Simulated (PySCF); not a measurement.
# Removing the step error of a finite difference

System: C2H10FNOSi2, singlet, at a GFN2-xTB geometry, atoms displaced at random by about 0.08 Å a coordinate. Level: PySCF with R2SCAN/STO-3G, gradient. Sums are taken with unrounded values, so a last digit can differ.

Central differences of the energy along z of atom 6 gave a gradient component of 0.094225 Eh/bohr at step 0.05 and 0.085229 Eh/bohr at step 0.2 (atomic units).

### Question
Extrapolate to zero step.

### Answer
The leading error of a symmetric difference goes as h², so A(h) = A0 + c h². Then c = (0.085229 - (0.094225))/(0.2² - 0.05²) = -0.240 (atomic units) and A0 = 0.094225 - c × 0.05² = 0.094825 Eh/bohr. The analytic value from the same program and level (with grid response) is 0.094822 Eh/bohr: the smaller step missed it by -0.000597, the extrapolation by 0.000003.
